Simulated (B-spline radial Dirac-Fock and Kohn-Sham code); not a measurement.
**Muonic X-ray lines of ²²⁴Ra**

Nucleus: ²²⁴Ra, Fermi distribution (skin thickness 2.3 fm), rms radius 5.7046 fm (measured, Angeli and Marinova 2013).

Model: the Dirac equation of a negative muon with reduced mass in the field of a spherical finite nucleus, with the Uehling potential to all orders; nuclear polarisation, deformation, hyperfine structure, self-energy, higher-order vacuum polarisation, relativistic recoil and electron screening are left out. Program: a B-spline atomic structure program. For strongly deformed nuclei the low levels mix with nuclear rotations, which this model lacks.

```csv
transition,energy (keV),"point nucleus, no QED (keV)"
2p3/2 → 1s1/2,6264,19060
2p1/2 → 1s1/2,6052,18300
3p3/2 → 1s1/2,9142,22140
3d5/2 → 2p3/2,2815,3144
3d3/2 → 2p1/2,2970,3847
4f7/2 → 3d5/2,1082,1078
4f5/2 → 3d3/2,1126,1126
5g9/2 → 4f7/2,497.7,495.2
6h11/2 → 5g9/2,269.0,268.0
```

The 2p fine-structure splitting is 211.6 keV, and 2s lies 1452 keV above 2p1/2.

Values without a named source are computed, but for edge energies of neutral atoms, which are taken from tables.
